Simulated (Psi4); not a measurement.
Cl$_{3}$In, charge +1, sextet, geometry from GFN2-xTB of the parent state (such geometries of metal compounds can be far from the true shape) (a state made from the parent by changing its charge; the spin is typed, not shown lowest) (all electrons, no relativity).

Input for Psi4:
```
memory 2 GB

molecule mol {
1 6
  In   -0.000000   -0.000000   -0.000000
  Cl    2.291653   -0.208185   -0.449253
  Cl   -0.922226   -1.032741    1.892033
  Cl   -1.369428    1.240926   -1.442780
}

set basis sto-3g
set reference uks
set scf_type pk

energy('b3lyp')
print_variables()
```

Task: Estimate the number of basis functions that B3LYP/STO-3G (Psi4) returns for this input.

Result: 54

Task: What is the computed nuclear repulsion energy (B3LYP/STO-3G)?

Result: 677.0214 Eh

Task: What total energy does B3LYP/STO-3G give?

Result: -7049.8551 Eh

Task: Give the <S^2> at the level B3LYP/STO-3G.

Result: 8.751

These values belong to the state on which the SCF converged, which isn't shown to be the lowest.
